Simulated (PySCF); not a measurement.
Order these species by their calculated properties.

All species are isolated and taken at one optimised geometry, non-relativistic unless stated. Electronic properties by PySCF.

Dipoles, sizes and rotational constants follow the conformer. The torsions of the flexible species, by atom-mapped SMILES:
- `[CH3:1][C:2]([CH3:3])([CH3:4])[N+:5](=[O:6])[O-:7]`: C1–C2–N5–O6 120°
- `[O:1]=[CH:2][NH:3][SiH2:4][OH:5]`: O1–C2–N3–Si4 0°, C2–N3–Si4–O5 -1°, H–O5–Si4–N3 1°
- `[Cl:1][GeH2:2][O:3][GeH3:4]`: Cl1–Ge2–O3–Ge4 -5°
- `[CH2:1]=[CH:2][GaH2-:3][CH:4]1[CH2:5][CH2:6]1`: C1–C2–Ga3–C4 -56°, C2–Ga3–C4–C5 81°
- `[O:1]=[S:2](=[O:3])([O-:4])[c:5]1[cH:6][cH:7][cH:8][cH:9][cH:10]1`: O1–S2–C5–C6 153°

The conformers of `N#C[C@@H]1CCC[S@](=O)C1` aren't listed.

(1) Rank by HOMO–LUMO gap, lowest first (B3LYP/def2-SVPD at PBE0-D3(BJ)/def2-SVP geometries).
A. `CC#CB(Cl)Cl`
B. `C(C)(C)([N+]([O-])=O)C`
C. `O=CN[SiH2]O`
D. `N#C[C@@H]1CCC[S@](=O)C1`

(2) By how much do the two ends of that ranking differ?

(3) Rank by lowest singlet excitation, highest first (TDDFT B3LYP/def2-SVPD at PBE0-D3(BJ)/def2-SVP geometries).
A. `CC(C)(C)[N+](=O)[O-]`
B. `ClB(Cl)C#CC`
C. `N#C[C@@H]1CCC[S@](=O)C1`
D. `O=CN[SiH2]O`

(4) By how much do the two ends of that ranking differ?

(5) Rank by HOMO energy, lowest first (B3LYP/def2-SVPD at PBE0-D3(BJ)/def2-SVP geometries).
A. `O=[N+](C(C)(C)C)[O-]`
B. `O=CN[SiH2]O`
C. `N#C[C@@H]1CCC[S@](=O)C1`
D. `CC#CB(Cl)Cl`

(6) Give the two extremes of that set in hartree.

(7) Rank by static isotropic polarisability, highest first (B3LYP/def2-SVPD at PBE0-D3(BJ)/def2-SVP geometries).
A. `CC#CB(Cl)Cl`
B. `O=CN[SiH2]O`
C. `N#C[C@@H]1CCC[S@](=O)C1`
D. `[O-][N+](C(C)(C)C)=O`

(8) By how much do the two ends of that ranking differ?

(9) Rank by smallest rotational constant, lowest first (PBE0-D3(BJ)/def2-SVP).
A. `FC=C1C=C1`
B. `CC([N])=O` [triplet]
C. `[H][B-]([H])([H])C`
D. `O=CN[SiH2]O`
E. `CC(C)(C)[N+](=O)[O-]`
F. `O=S(=O)([O-])C1=CC=CC=C1`
G. `[Cl][GeH2][O][GeH3]`
H. `C=[CH][GaH2-][CH]1CC1`

(10) By how much do the two ends of that ranking differ?

## Answers

(1) A (5.56 eV), B (6.28 eV), D (6.43 eV), C (7.37 eV).

(2) By 1.81 eV, between `O=CN[SiH2]O` and `CC#CB(Cl)Cl`.

(3) D (5.60 eV), C (5.47 eV), A (4.32 eV), B (4.21 eV).

(4) By 1.39 eV, between `O=CN[SiH2]O` and `CC#CB(Cl)Cl`.

(5) A (-8.34 eV), B (-7.98 eV), D (-7.82 eV), C (-6.89 eV).

(6) `CC(C)(C)[N+](=O)[O-]`: -0.306 Eh; `N#C[C@@H]1CCC[S@](=O)C1`: -0.253 Eh.

(7) C (97.5 au), A (82.3 au), D (66.5 au), B (53.7 au).

(8) By 43.8 au, between `N#C[C@@H]1CCC[S@](=O)C1` and `O=CN[SiH2]O`.

(9) F (0.733 GHz), G (0.832 GHz), H (1.177 GHz), E (2.141 GHz), D (2.343 GHz), A (2.841 GHz), B (5.639 GHz), C (17.512 GHz).

(10) By 16.779 GHz, between `[H][B-]([H])([H])C` and `O=S(=O)([O-])c1ccccc1`.

Wall time of the runs: PBE0-D3(BJ)/def2-SVP geometry optimisation (8 runs, 7 to 16 atoms), 3.1 s to 2.2 min each; TDDFT B3LYP/def2-SVPD (4 runs, 9 to 18 atoms), 73 s to 3.3 min each. They ran on one thread of various Arm Neoverse and Intel Xeon processors (where recorded). Each time covers all that its run computed. Some hosts were shared with other jobs, which can slow a run.
